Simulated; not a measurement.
**Question.** Name a neutral molecule of C, Cl, F, N, W and H with HOMO–LUMO gap (B3LYP/def2-TZVPP) between 4.05 and 4.35 eV and HOMO energy (PBE0/def2-TZVPP) between -8.85 and -8.55 eV (PBE0-D4/def2-TZVP geometry).

**Answer.** `C[N]=[W]([F])([Cl])([Cl])[Cl]` (4.30 eV, -8.62 eV). Other molecules can fit too; these were computed, each in one conformer that needn't be the lowest.

B3LYP here is the variant with VWN-RPA as its local correlation; programs differ in this.

Wall time of a run on this molecule: PBE0-D4/def2-TZVP vibrational analysis, 1.9 min. It ran on one NVIDIA H100 GPU, with 2 threads of AMD EPYC 7R13. Shared host and GPU; development build.
